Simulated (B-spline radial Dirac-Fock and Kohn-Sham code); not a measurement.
**Electron momentum distribution of U⁹⁰⁺: Compton profiles**

System: uranium as U⁹⁰⁺, 1s2.

The run's input, task.json:

```json
{"items": [{
  "Z": 92,
  "q": 90,
  "cfg": [[1, 0, 2]],
  "A": 238,
  "rrms": 5.8571,
  "do": ["scatter"],
  "s": [0.0, 0.05, 0.06, 0.07, 0.09, 0.11, 0.13, 0.16, 0.2, 0.24, 0.29, 0.36, 0.44, 0.53, 0.65, 0.79, 0.96, 1.17, 1.43, 1.74, 2.12, 2.58, 3.14],
  "pz": [0, 0.1, 0.2, 0.3, 0.4, 0.5, 0.6, 0.8, 1.0, 1.2, 1.4, 1.6, 1.8, 2.0, 2.5, 3.0, 4.0, 5.0, 7.0, 10.0, 15.0, 20.0, 30.0, 40.0, 60.0, 100.0],
  "hv_scatter": [2000, 5000, 8047.8, 17479.3, 50000, 100000, 200000, 1000000]
}]}
```

Command: `python xray_run.py task.json out`

Calculated with an atomic code on a B-spline grid, using the impulse approximation on configuration-average Dirac-Fock orbitals. pz is in atomic units of momentum; subshell profiles are per electron, for a selection of subshells; open shells are spread over both j values by their weights.

```tsv
pz	J total	J 1s1/2
0	0.01476	0.00738
3	0.01473	0.00736
4	0.01470	0.00735
5	0.01466	0.00733
7	0.01457	0.00728
10	0.01437	0.00719
15	0.01391	0.00695
20	0.01330	0.00665
30	0.01175	0.00588
40	0.009997	0.00500
60	0.006686	0.00334
100	0.002658	0.00133
```

J(0) = 0.01476. The 1s1/2 subshell gives the largest part, 100 %.

Mean momentum ⟨p⟩ by subshell (a.u.): 1s1/2 112.
